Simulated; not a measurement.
Results of a calculation; reference values are marked as such.
Ta I, 73 electrons, occupied as [Xe] 4f14 5d3 6s2.

Level of theory: scalar-relativistic Kohn-Sham, BLYP, spin-polarised, spherical densities, finite nucleus; open shells are filled with parallel spins first (spin-orbit coupling, left out, can overturn this in heavy ions); Fermi nuclear charge, rms radius 5.3507 fm (a radial shooting solver on a logarithmic mesh with Libxc functionals).

Energy parts (eV):
| part | energy |
|---|---|
| total | -424586.25 |
| kinetic | 466361.22 |
| electron-nucleus | -1048464.48 |
| Hartree | 166116.48 |
| exchange-correlation | -8599.47 |

Orbitals (lengths in bohr, moments of r in powers of bohr; r(90%) holds 90 % of the orbital's charge):
| orbital | occ. | eigenvalue (eV) | <r^4> | <r^2> | r(90%) |
|---|---|---|---|---|---|
| 1s down | 1 | -67353.25 | 6.206e-07 | 0.0004788 | 0.0340 |
| 1s up | 1 | -67353.25 | 6.206e-07 | 0.0004788 | 0.0340 |
| 2s up | 1 | -11572.47 | 0.00009385 | 0.007376 | 0.122 |
| 2s down | 1 | -11572.36 | 0.00009385 | 0.007376 | 0.122 |
| 2p up | 3 | -10144.13 | 0.00007324 | 0.006083 | 0.115 |
| 2p down | 3 | -10144.05 | 0.00007324 | 0.006083 | 0.115 |
| 3s up | 1 | -2650.484 | 0.003465 | 0.04796 | 0.300 |
| 3s down | 1 | -2650.463 | 0.003465 | 0.04796 | 0.300 |
| 3p up | 3 | -2225.496 | 0.003713 | 0.04865 | 0.306 |
| 3p down | 3 | -2225.470 | 0.003713 | 0.04865 | 0.306 |
| 3d up | 5 | -1728.831 | 0.002875 | 0.04038 | 0.288 |
| 3d down | 5 | -1728.770 | 0.002875 | 0.04038 | 0.288 |
| 4s up | 1 | -539.7820 | 0.08204 | 0.2377 | 0.659 |
| 4s down | 1 | -539.6994 | 0.08204 | 0.2377 | 0.659 |
| 4p up | 3 | -400.3179 | 0.1094 | 0.2706 | 0.709 |
| 4p down | 3 | -400.2411 | 0.1094 | 0.2706 | 0.709 |
| 4d up | 5 | -221.6503 | 0.1635 | 0.3175 | 0.785 |
| 4d down | 5 | -221.5569 | 0.1631 | 0.3172 | 0.785 |
| 5s up | 1 | -72.9768 | 2.776 | 1.368 | 1.59 |
| 5s down | 1 | -72.0169 | 2.725 | 1.356 | 1.58 |
| 5p up | 3 | -39.5606 | 5.740 | 1.917 | 1.91 |
| 5p down | 3 | -38.2836 | 5.644 | 1.898 | 1.90 |
| 4f up | 7 | -24.2936 | 0.7098 | 0.5260 | 1.08 |
| 4f down | 7 | -24.0548 | 0.6773 | 0.5176 | 1.07 |
| 6s up | 1 | -5.6278 | 235.6 | 12.06 | 4.83 |
| 6s down | 1 | -4.7479 | 296.5 | 13.36 | 5.12 |
| 5d up | 3 | -3.9430 | 80.69 | 6.066 | 3.61 |
| 5d down | 0 | -2.5552 | 125.9 | 7.127 | 3.97 |

The highest occupied level is 5d up at -3.943 eV. The spin density at the nucleus is -0.151 e/bohr^3 (1s -0.016, 2s -0.657, 3s 0.154, 4s 0.697, 5s -9.773, 6s 9.443). For comparison, the ionisation energy in NIST's Atomic Spectra Database is 7.550 eV (measured). In exact Kohn-Sham theory the highest level is minus the ionisation energy, but local and semilocal functionals leave it too shallow, through self-interaction and a potential that decays too fast; potentials with the right tail come closer.

Timing: the run behind this took 0.29 s of wall time on one thread (processor not recorded).
